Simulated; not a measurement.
Trial structure: [YH2]+, start shape: bent 150.

```xyz
3

Y      0.0000     0.0000    -0.3728
H      2.0868     0.0000     0.1864
H     -2.0868     0.0000     0.1864
```
Charge +1, spin multiplicity 1.

**Question.** Where does a relaxation with PBE-D3(BJ)/def2-TZVP with def2 ECPs, restricted take it?

**Answer.** After 7 energy evaluations the energy has fallen by 24.4 kcal/mol and the intended bonds are there, in a shape that is bent, 105°. The end point (C2v): minimum.

Final distances Y1–H2 1.889 Å, Y1–H3 1.889 Å; angles at Y1 105°.

Bonds are judged by distance (1.2 times the sum of covalent radii, 1.32 for bridging hydrogen, 1.5 where pieces are held stiffly; atoms across a flat four-ring of two O, N, S or halogen bridges, and doubly bridged s-block atoms, are not joined).
